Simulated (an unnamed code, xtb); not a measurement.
One start relaxed at several levels (xtb for GFN2-xTB, else the unnamed code in def2-TZVPD; the unnamed code runs restricted): [B5]−, start arrangement: trigonal bipyramid.

```xyz
5

B     -0.0516     0.7194    -0.6603
B     -0.7784    -0.2138     0.5520
B      0.8300    -0.5057     0.1084
B      0.4292     0.9098     0.9576
B     -0.4292    -0.9098    -0.9576
```
Charge -1, spin multiplicity 1.

The start has about D3h symmetry, which a relaxation tends to keep; saddle points are then followed down their imaginary modes, and whether a run stops on one can hang on numerical noise. Bonds are judged by distance (1.2 times the sum of covalent radii, 1.32 for bridging hydrogen, 1.5 where pieces are held stiffly; atoms across a flat four-ring of two O, N, S or halogen bridges, and doubly bridged s-block atoms, are not joined).

```csv
level,first stationary point,lowering from it (kcal/mol),final structure,point group,B–B bonds (Å),lowest mode (cm⁻¹),"rough cost (core-s, shared machine)"
GFN2-xTB,"first-order saddle, 60i cm⁻¹",0.1,"three-dimensional, 8 bonds (4 B with 3 neighbours, 1 B with 4 neighbours) B12B3B4B1[B-]234",Cs,1.595 to 1.844,32,-
B3LYP (VWN5)-D3(BJ),"saddle of order 4, 669i, 669i, 73i, 72i cm⁻¹",16.9,"three-dimensional, 7 bonds (1 B with 2 neighbours, 4 B with 3 neighbours) B1=[B-]2B3B1B32",C2v,1.574 to 1.813,99,400
```

The multiplicity was held at 1; other spin states were not compared, and one may lie lower.
GFN2-xTB: Another start of this set ends 60.1 kcal/mol lower at this level (planar, 6 bonds (3 B with 2 neighbours, 2 B with 3 neighbours); C2v).
B3LYP (VWN5)-D3(BJ): Another start of this set ends 71.2 kcal/mol lower at this level (planar, 7 bonds (2 B with 2 neighbours, 2 B with 3 neighbours, 1 B with 4 neighbours); C2v).
